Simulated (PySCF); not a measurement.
Br3Sn (SMILES [Br][Sn]([Br])[Br]), doublet, geometry from GFN2-xTB (such geometries of metal compounds can be far from the true shape) (the spin is typed, not shown lowest) (all electrons, no relativity).

Here is a job for PySCF.
```python
from pyscf import gto, scf, dft

mol = gto.M(
    atom='''
Sn   -0.30559618    0.27078947    0.55707516
Br   -1.69678763   -1.64465708   -0.53914098
Br    0.10094843    2.02068988   -1.33464601
Br    2.03240517   -0.76287491    1.07796533
''',
    basis='sto-3g',
    spin=1,
    verbose=3,
)

mf = dft.UKS(mol)
mf.xc = 'pbe'
mf.grids.atom_grid = (99, 590)
mf.grids.prune = None
mf.kernel()
```

**Question.** What does this run give for the nuclear repulsion energy, HOMO energy?

**Answer.** 
```json
{
  "nuclear_repulsion_energy": "1532.4761 Eh",
  "HOMO energy": "-3.12 eV"
}
```

These values belong to the state on which the SCF converged, which isn't shown to be the lowest.

**Question.** Roughly what does it cost on one core?

**Answer.** around 12 core-seconds (rough).
